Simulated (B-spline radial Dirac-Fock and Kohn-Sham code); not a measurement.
**Es⁺: non-radiative channels of the N5 vacancy**

System: Es⁺, 1s2 2s2 2p6 3s2 3p6 3d10 4s2 4p6 4d10 4f14 5s2 5p6 5d10 5f11 6s2 6p6 7s1.

Method: a relativistic independent-particle model: LDA orbitals of the hole state, radiative multipoles to third order, Auger rates from the Coulomb interaction with a continuum orbital, Dirac-Fock energies. Computed with an atomic code on a B-spline grid. Kinetic energies are configuration averages from the vacuum level; the two-hole energies are estimated from single-hole states.

```tsv
transition	kinetic energy (eV)	width (meV)	share (%)
N5-N7O2	–	956	14.3
N5-N7O3	–	836	12.5
N5-N6O5	–	752	11.2
N5-N7O4	–	838	12.5
N5-N7O5	–	1460	21.7
N5-N7P1	–	171	2.5
N5-N7P2	–	148	2.2
N5-O3O5	539.6	116	1.7
N5-O4O5	659.2	118	1.8
N5-O5O5	673.0	130	1.9
```

A dash stands for an energy that rests on an unreliable hole state.

Coster-Kronig rates are the weakest part of this model and often come out 1.5 to 2.5 times too large. The listed channels hold 82 % of the non-radiative rate. Summed by principal shells, of 6.71 eV in all: NNO 78.2 %, NOO 13.7 %, NNP 7.0 %, NOP 0.9 %.
